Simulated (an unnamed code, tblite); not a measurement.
Removing and adding an electron: ScC4 (the lowest doublet isomer of a short search). Total charge 0; doublet. Geometry: PBE0-D4/def2-SVP. The unnamed code, gas phase; energy differences of separate SCF runs; the oxidised species is a singlet (the triplet lies 1.90 eV higher at PBE0-D4/def2-TZVP); the reduced species is a triplet (the singlet lies 0.38 eV higher at PBE0-D4/def2-TZVPD).

```xyz
5

Sc   -1.244   -0.624   -0.141
C    -0.206   -0.058    1.677
C     0.587    0.313    0.763
C     0.727    0.346   -0.614
C     0.135    0.023   -1.685
```

The xTB rows come from tblite. The structure comes from a short search, and lower isomers may exist.

| level | −HOMO (eV) | vertical IE (eV) | −LUMO (eV) | vertical EA (eV) | HOMO–LUMO gap (eV) | IE − EA (eV) | remarks |
| --- | --- | --- | --- | --- | --- | --- | --- |
| GFN1-xTB | – | 13.35 | – | 6.29 | – | 7.06 | – |
| GFN2-xTB | – | 12.03 | – | 4.08 | – | 7.95 | – |
| PBE-D4/def2-TZVP | 3.97 | 6.69 | 3.61 | – | 0.37 | – | restricted SCF unstable in HF (+1 singlet) |
| PBE-D4/def2-TZVPD | 4.00 | – | 3.64 | 1.25 | 0.36 | – | HOMO above zero (-1 triplet) |
| r2SCAN-D4/def2-TZVP | 4.21 | 6.76 | 3.44 | – | 0.77 | – | restricted SCF unstable in HF (+1 singlet) |
| r2SCAN-D4/def2-TZVPD | 4.23 | – | 3.47 | 1.24 | 0.76 | – | HOMO above zero (-1 triplet) |
| PBE0-D4/def2-TZVP | 5.05 | 6.84 | 2.65 | – | 2.40 | – | restricted SCF unstable in HF (+1 singlet) |
| PBE0-D4/def2-TZVPD | 5.07 | – | 2.69 | 1.29 | 2.37 | – | HOMO above zero (-1 triplet) |

Relaxing the oxidised species (PBE0-D4/def2-SVP) changes its energy by -0.12 eV at PBE0-D4/def2-TZVP, so the adiabatic ionisation energy to this nearest minimum is 6.72 eV. At PBE-D4/def2-TZVP it is 6.60 eV.  Run but left out: HF/def2-TZVPP, MP2/def2-TZVPP, CCSD/def2-TZVPP, CCSD(T)/def2-TZVPP (doublet: ⟨S²⟩ 1.55, where a pure state has 0.75).   A HOMO above zero means that the electron is unbound at that level or that self-interaction error raises the level; the energy of removing that electron tells which. HOMO and LUMO are the levels of the spin that leaves or enters (xTB has no such levels and no spin-polarisation term). Other spin states of the ions may lie lower, which would lower the ionisation energy or raise the affinity. Raw xTB energy differences between charge states are shifted by several eV; the methods need an empirical correction for them.

Wall-clock times with 5 atoms in the input: PBE0-D4/def2-TZVP single point in the unnamed code (3 runs), 1.2 to 3.7 s each on 4 threads; PBE-D4/def2-TZVP single point in the unnamed code (2 runs), 1.1 to 1.8 s each on 4 threads; r2SCAN-D4/def2-TZVP single point in the unnamed code (2 runs), 1.7 to 3.7 s each on 4 threads; PBE-D4/def2-TZVPD single point in the unnamed code (2 runs), 3 to 4.6 s each on 4 threads; PBE0-D4/def2-TZVPD single point in the unnamed code (2 runs), 4.8 to 6.5 s each on 4 threads; r2SCAN-D4/def2-TZVPD single point in the unnamed code (2 runs), 5 to 9.5 s each on 4 threads. They ran on Intel Xeon 6975P-C. The times give a sense of scale, and aren't a controlled comparison. The hosts were shared, so the times are rough. The unnamed code was a development build.
